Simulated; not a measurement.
Np2+, 91 electrons, occupied as [Rn] 5f4.75 7s0.25 (fractional occupations, a model configuration).

Method: scalar-relativistic Kohn-Sham, PBE, spin-unpolarised, spherical densities, finite nucleus; Fermi nuclear charge, rms radius 5.7436 fm; computed with a radial shooting solver on a logarithmic mesh with Libxc functionals.

Energy parts (hartree):
total: -28747.6779
kinetic: 33914.7165
electron-nucleus: -72828.2394
Hartree: 10646.6184
exchange-correlation: -480.7734

Orbitals (lengths in bohr, moments of r in powers of bohr):
orbital  occ.  eigenvalue (hartree)      <r^2>   <1/r>       <r^4>      <r>
1s          2             -4374.465  0.0002540   125.0   1.850e-07  0.01344
2s          2             -821.7566   0.003789   29.47  0.00002520  0.05640
2p          6             -680.7163   0.003405   24.49  0.00002316  0.05269
3s          2             -208.5481    0.02426   10.86   0.0008881   0.1455
3p          6             -169.4756    0.02611   9.458    0.001067   0.1500
3d         10             -136.0160    0.02176   8.765   0.0008247   0.1365
4s          2             -53.79998     0.1118   4.742     0.01785   0.3148
4p          6             -41.03413     0.1307   4.163     0.02489   0.3394
4d         10             -28.33946     0.1425   3.760     0.03119   0.3520
4f         14             -14.95460     0.1411   3.418     0.03537   0.3473
5s          2             -12.33070     0.4768   2.145      0.3184   0.6533
5p          6              -8.36346     0.6077   1.848      0.5272   0.7360
5d         10              -4.22782     0.8468   1.534       1.086   0.8634
5f       4.75              -0.56766      2.547  0.9426       14.75    1.431
6s          2              -2.25218      2.337  0.9101       7.846    1.447
6p          6              -1.31775      3.595  0.7199       19.24    1.789
7s       0.25              -0.54300      13.87  0.3559       274.5    3.530

The highest occupied level is 7s at -14.776 eV. Summed over all electrons, <r^2> = 59.73 bohr^2, which gives a Langevin (diamagnetic) susceptibility term of -47.3 x 10^-6 cm^3/mol.

Cost: the calculation behind this needed 0.22 s (wall time) on one thread (processor not recorded).
